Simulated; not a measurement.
Born–Oppenheimer molecular dynamics of CH9ClFNSi (14 atoms, charge 0, multiplicity 1). It starts from a rough guess of a transition structure, not a stationary point.

These are results of UHF/STO-3G, not measurements.

- ensemble: NVE (velocity Verlet)
- time step: 0.5 fs
- steps asked: 150
- starting velocities drawn for: 600 K
- seed: 91120

Frames 2.5 fs apart, positions in Å, forces in eV/Å.

Velocities at 35.0 fs (Å/ps):

```
Si -13.03 -1.98 -1.72
C 4.05 10.29 14.71
H -3.41 -29.63 -39.75
H -31.45 -54.66 -12.78
Cl -1.23 -2.69 0.95
H 56.41 51.71 -63.43
F -1.93 9.38 2.34
H 10.54 -27.11 -33.39
N 19.54 -11.55 -14.33
H 2.07 -2.42 19.68
H -8.01 15.20 19.83
H 14.48 39.25 24.06
H 101.87 -11.42 27.59
H -19.66 30.12 52.45
```

```xyz
14
Properties=species:S:1:pos:R:3:forces:R:3 time_fs=35.0 energy_less_start_eV=-2.127 T=1964
Si -1.393 -0.675 0.185 2.50 2.79 0.40
C -0.477 0.981 0.777 -3.78 -2.20 -0.76
H -0.913 -0.837 -1.151 -0.69 -0.95 -0.01
H -1.930 -1.572 1.188 0.40 0.20 -0.78
Cl -3.215 0.327 -0.435 -0.09 -0.44 0.23
H 0.919 -1.124 -0.309 -1.04 -1.64 3.56
F 0.369 -1.578 0.482 1.44 1.90 -3.56
H 2.179 0.254 -2.038 0.10 -3.03 6.36
N 2.126 -0.315 -0.941 0.81 3.92 -2.68
H -0.049 1.070 1.728 1.39 -0.65 1.36
H 0.045 1.541 0.051 1.18 -0.15 -0.99
H -1.380 1.515 0.874 -0.93 1.56 0.43
H 2.960 -0.894 -0.836 0.66 -1.65 -1.66
H 2.498 0.344 -0.171 -1.93 0.33 -1.91
14
Properties=species:S:1:pos:R:3:forces:R:3 time_fs=37.5 energy_less_start_eV=-2.117 T=1957
Si -1.422 -0.678 0.181 3.34 1.34 -0.55
C -0.477 1.002 0.813 -4.01 -0.55 0.47
H -0.949 -0.932 -1.228 -1.10 -0.20 1.85
H -1.991 -1.690 1.125 0.89 1.24 -1.24
Cl -3.218 0.320 -0.432 -0.46 -0.12 0.14
H 1.011 -1.058 -0.340 -2.24 -2.56 4.34
F 0.367 -1.550 0.481 2.48 2.89 -4.62
H 2.211 0.111 -1.946 0.26 -0.17 1.76
N 2.181 -0.338 -0.979 4.72 -0.35 4.46
H -0.007 1.044 1.803 0.40 -0.71 -0.84
H 0.063 1.573 0.072 0.80 -0.80 -0.20
H -1.361 1.645 0.946 0.55 -0.21 0.19
H 3.167 -0.923 -0.820 -4.34 1.99 -1.65
H 2.389 0.399 -0.132 -1.30 -1.76 -4.13
14
Properties=species:S:1:pos:R:3:forces:R:3 time_fs=40.0 energy_less_start_eV=-3.124 T=2591
Si -1.445 -0.677 0.176 2.38 2.19 -0.99
C -0.497 1.020 0.851 -1.79 0.18 0.25
H -1.045 -1.041 -1.205 -0.44 0.17 1.48
H -2.002 -1.741 0.995 0.71 0.75 -0.20
Cl -3.222 0.312 -0.429 -0.73 0.13 0.10
H 0.983 -1.133 -0.133 1.61 0.51 -1.41
F 0.373 -1.514 0.467 -1.33 -0.73 1.32
H 2.254 -0.014 -1.832 -0.41 3.87 -8.61
N 2.254 -0.364 -0.994 -0.02 -5.18 8.35
H 0.059 0.977 1.835 -0.62 -0.47 -1.87
H 0.124 1.557 0.083 -0.48 -1.51 0.95
H -1.315 1.767 1.028 0.93 -1.24 -0.07
H 3.154 -0.856 -0.893 -0.32 0.22 0.28
H 2.208 0.371 -0.309 0.52 1.12 0.42
14
Properties=species:S:1:pos:R:3:forces:R:3 time_fs=42.5 energy_less_start_eV=-2.574 T=2244
Si -1.462 -0.671 0.169 2.23 4.05 0.18
C -0.525 1.037 0.889 -0.10 -2.53 -1.31
H -1.166 -1.142 -1.105 0.61 -0.01 -1.06
H -1.974 -1.753 0.856 -0.16 -0.70 1.50
Cl -3.228 0.305 -0.427 -1.11 0.40 0.02
H 1.089 -1.168 -0.017 2.69 1.08 -2.44
F 0.372 -1.481 0.457 -2.57 -1.43 2.40
H 2.280 0.017 -2.053 -0.18 -2.44 4.54
N 2.323 -0.406 -0.985 -8.02 2.85 -7.66
H 0.094 0.880 1.770 -0.35 -0.35 0.03
H 0.162 1.459 0.140 -0.61 -0.54 0.10
H -1.224 1.827 1.108 -0.54 -0.13 0.10
H 3.172 -0.793 -0.950 6.56 -1.70 1.76
H 2.048 0.405 -0.474 1.55 1.44 1.86
14
Properties=species:S:1:pos:R:3:forces:R:3 time_fs=45.0 energy_less_start_eV=-1.476 T=1551
Si -1.474 -0.658 0.162 2.39 2.95 1.20
C -0.555 1.041 0.921 -0.17 -4.44 -1.54
H -1.254 -1.242 -1.060 0.94 0.21 -1.93
H -1.951 -1.796 0.800 -0.29 -0.24 1.78
Cl -3.235 0.299 -0.424 -1.52 0.63 -0.11
H 1.329 -1.138 -0.052 -5.46 -1.78 1.60
F 0.364 -1.453 0.454 5.26 1.62 -2.13
H 2.294 -0.067 -2.072 0.13 -2.38 3.64
N 2.366 -0.439 -1.003 0.72 2.42 -2.84
H 0.108 0.763 1.706 -0.19 -0.31 1.50
H 0.169 1.331 0.199 0.02 0.85 -1.37
H -1.159 1.875 1.194 -0.81 0.30 0.11
H 3.460 -0.789 -0.914 -4.40 2.80 0.56
H 1.988 0.506 -0.541 3.38 -2.65 -0.46
14
Properties=species:S:1:pos:R:3:forces:R:3 time_fs=47.5 energy_less_start_eV=-2.179 T=1999
Si -1.482 -0.638 0.157 1.16 -0.26 0.21
C -0.585 1.025 0.946 1.30 -3.65 -0.76
H -1.288 -1.324 -1.114 0.76 1.43 0.27
H -1.942 -1.846 0.843 0.36 1.58 0.76
Cl -3.245 0.294 -0.421 -1.73 0.68 -0.21
H 1.280 -1.200 -0.005 -3.49 -0.63 0.80
F 0.372 -1.420 0.446 3.64 0.53 -1.09
H 2.311 -0.274 -1.936 -0.57 0.60 -7.66
N 2.409 -0.464 -1.029 4.03 -0.62 9.01
H 0.103 0.632 1.717 -1.24 0.63 0.33
H 0.167 1.248 0.191 -0.73 1.05 -0.33
H -1.135 1.929 1.282 0.21 -1.38 -0.60
H 3.537 -0.646 -0.845 -5.22 1.33 -0.71
H 2.112 0.473 -0.622 1.51 -1.28 -0.03
14
Properties=species:S:1:pos:R:3:forces:R:3 time_fs=50.0 energy_less_start_eV=-1.876 T=1812
Si -1.487 -0.618 0.153 0.41 -1.31 -0.11
C -0.609 0.990 0.966 1.99 -3.08 -1.34
H -1.277 -1.325 -1.158 0.56 1.76 1.39
H -1.914 -1.810 0.934 0.49 1.92 0.00
Cl -3.257 0.290 -0.418 -1.79 0.64 -0.27
H 1.120 -1.284 0.040 9.77 1.71 -5.81
F 0.385 -1.386 0.438 -9.26 -1.81 5.78
H 2.310 -0.479 -2.091 0.89 0.14 2.41
N 2.466 -0.490 -1.030 -5.87 -3.15 -3.26
H 0.032 0.536 1.751 -0.80 1.01 -0.25
H 0.126 1.226 0.163 -0.88 0.69 1.00
H -1.106 1.910 1.338 -0.14 -1.43 -0.71
H 3.373 -0.435 -0.808 7.45 -1.78 0.32
H 2.311 0.400 -0.699 -2.81 4.69 0.84
14
Properties=species:S:1:pos:R:3:forces:R:3 time_fs=52.5 energy_less_start_eV=-2.421 T=2149
Si -1.491 -0.601 0.149 1.07 0.14 0.67
C -0.624 0.940 0.980 0.27 -2.73 -2.18
H -1.232 -1.226 -1.129 0.37 0.85 0.34
H -1.861 -1.668 1.029 -0.10 0.48 0.15
Cl -3.273 0.286 -0.416 -1.80 0.58 -0.31
H 1.295 -1.296 -0.128 -4.18 0.42 2.33
F 0.383 -1.357 0.440 4.80 -0.30 -2.36
H 2.353 -0.663 -2.174 1.39 1.37 4.88
N 2.505 -0.525 -1.036 0.16 3.06 -1.22
H -0.080 0.493 1.778 0.98 0.13 0.59
H 0.041 1.245 0.186 0.67 0.44 0.47
H -1.091 1.815 1.355 -1.51 0.33 -0.01
H 3.510 -0.314 -0.774 0.23 -2.91 -1.51
H 2.371 0.518 -0.753 -2.36 -1.86 -1.85
14
Properties=species:S:1:pos:R:3:forces:R:3 time_fs=55.0 energy_less_start_eV=-2.356 T=2116
Si -1.493 -0.584 0.147 0.94 1.84 1.83
C -0.637 0.876 0.983 -0.76 -0.43 -0.68
H -1.164 -1.079 -1.087 0.47 -0.46 -1.66
H -1.813 -1.498 1.134 -0.60 -1.09 0.54
Cl -3.292 0.284 -0.415 -1.60 0.42 -0.29
H 1.299 -1.279 -0.199 -4.62 0.39 3.36
F 0.391 -1.328 0.437 5.48 -0.53 -3.21
H 2.470 -0.778 -2.011 0.12 0.08 -2.84
N 2.542 -0.549 -1.046 4.93 6.19 5.90
H -0.141 0.463 1.833 1.22 0.01 0.11
H -0.007 1.292 0.236 1.54 0.23 -0.01
H -1.159 1.728 1.367 -1.40 -0.06 -0.13
H 3.707 -0.355 -0.811 -5.65 -2.21 -1.46
H 2.297 0.556 -0.898 -0.06 -4.39 -1.44
14
Properties=species:S:1:pos:R:3:forces:R:3 time_fs=57.5 energy_less_start_eV=-3.352 T=2738
Si -1.492 -0.563 0.148 0.06 0.19 1.12
C -0.653 0.811 0.984 0.64 3.59 1.19
H -1.070 -0.953 -1.126 -0.01 -0.50 -0.70
H -1.798 -1.384 1.263 -0.40 -0.99 -0.68
Cl -3.313 0.283 -0.414 -1.17 0.21 -0.21
H 1.081 -1.237 -0.112 7.21 0.93 -5.55
F 0.414 -1.302 0.426 -6.17 -1.72 5.81
H 2.598 -0.892 -1.977 -0.95 -0.88 -1.88
N 2.598 -0.551 -1.036 -0.06 -1.72 0.63
H -0.138 0.436 1.890 0.03 0.45 -1.31
H 0.024 1.348 0.295 0.03 -0.72 0.97
H -1.302 1.633 1.369 0.23 -1.36 -0.66
H 3.614 -0.515 -0.924 0.28 0.92 1.18
H 2.210 0.375 -1.123 0.28 1.61 0.09
14
Properties=species:S:1:pos:R:3:forces:R:3 time_fs=60.0 energy_less_start_eV=-2.200 T=2004
Si -1.492 -0.542 0.151 0.44 -2.38 -0.80
C -0.666 0.764 0.989 1.49 5.25 1.48
H -0.980 -0.855 -1.203 -1.04 -0.22 1.29
H -1.806 -1.328 1.351 -0.20 -0.59 -1.93
Cl -3.336 0.282 -0.413 -0.76 0.09 -0.13
H 1.143 -1.147 -0.242 -0.94 -0.20 1.68
F 0.426 -1.280 0.427 2.05 -0.93 -1.33
H 2.671 -1.046 -2.046 -1.26 0.71 3.82
N 2.649 -0.557 -1.022 -7.41 -5.44 -6.61
H -0.128 0.431 1.880 -0.39 -0.06 -0.50
H 0.061 1.366 0.404 -0.91 -0.72 0.48
H -1.437 1.469 1.338 0.83 -0.26 -0.08
H 3.587 -0.635 -0.975 6.54 2.34 1.92
H 2.143 0.257 -1.352 1.58 2.40 0.73
14
Properties=species:S:1:pos:R:3:forces:R:3 time_fs=62.5 energy_less_start_eV=-1.286 T=1429
Si -1.490 -0.526 0.153 0.84 -3.09 -2.15
C -0.672 0.741 1.002 0.35 3.77 1.24
H -0.948 -0.773 -1.212 -1.27 -0.41 1.37
H -1.829 -1.310 1.332 -0.21 -0.79 -1.68
Cl -3.361 0.281 -0.413 -0.39 0.03 -0.04
H 1.234 -1.060 -0.343 -4.00 -1.18 5.20
F 0.439 -1.262 0.428 5.10 -0.10 -4.74
H 2.675 -1.170 -1.924 -0.46 -0.33 1.33
N 2.676 -0.585 -1.034 1.76 -0.80 -3.80
H -0.136 0.420 1.847 -0.02 -0.93 1.44
H 0.053 1.350 0.535 0.03 0.99 -1.29
H -1.529 1.294 1.304 0.28 1.70 1.00
H 3.843 -0.617 -0.924 -5.31 2.08 -0.04
H 2.170 0.270 -1.531 3.30 -0.94 2.15
```

Of the whole run (75 fs, mean temperature of the second half 2138 K): The conserved energy stayed within 3.2 meV per atom of its start (net change -1.4 meV per atom), so there is no drift, though single steps change it by up to 37 meV in the whole system, a sign of fast motions only just resolved. The system heated up, since it started high on the potential surface and ran downhill. A run of 0.075 ps of so small a system gives no equilibrium averages. The orbitals stay closed-shell, which can raise the energy where a bond breaks towards radicals; this wasn't checked here. Limits of this set-up: minimal basis.

The run took 4.9 min on 1 CPU thread of a shared host.
